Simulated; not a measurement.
Input for the program: U-r2SCAN/def2-TZVPP on H6InN (SMILES N.[InH3]), a point of a bond scan (R = 1.116 Å). Elements past Kr take the def2 small-core potentials; no spin–orbit coupling.

Input:
```yaml
crystal:
  periodic: [false, false, false]
  atoms:
    - {symbol: In, position_ang: [-0.31955275, -0.04954558, 0.23611155]}
    - {symbol: H, position_ang: [0.53990226, -0.80253551, 1.55008233]}
    - {symbol: H, position_ang: [-0.72353603, 1.64023886, 0.35273930]}
    - {symbol: H, position_ang: [-1.21100691, -1.05393768, -0.87234772]}
    - {symbol: N, position_ang: [1.61916781, 0.25104651, -1.19637280]}
    - {symbol: H, position_ang: [1.32968370, 0.73996712, -2.15640530]}
    - {symbol: H, position_ang: [2.04781425, -0.64205645, -1.41350722]}
    - {symbol: H, position_ang: [2.31473594, 0.83317866, -0.74269321]}
basis:
  gaussian:
    orbitals: def2-TZVPP
hamiltonian:
  xc: {name: r2SCAN}
magnetization: {spin_polarized: true, initial_magnetization: 0}
```

The head of its log:

```
WARN dft: RAYON_NUM_THREADS=1 ignored (pool sized by the plan → 1); use --threads N
Functional definition: r2SCAN
integrals: 0.06 GiB planned
897 factors; their error is unknown
mean field: 0.69 GiB planned
mean field evaluation 1: about -6756.3757 eV, gradient 4.1e1 eV
mean field evaluation 2: about -6744.6749 eV, gradient 6.3e1 eV
```

Question: Give the final energy of this run.

Answer: -248.5323 hartree.
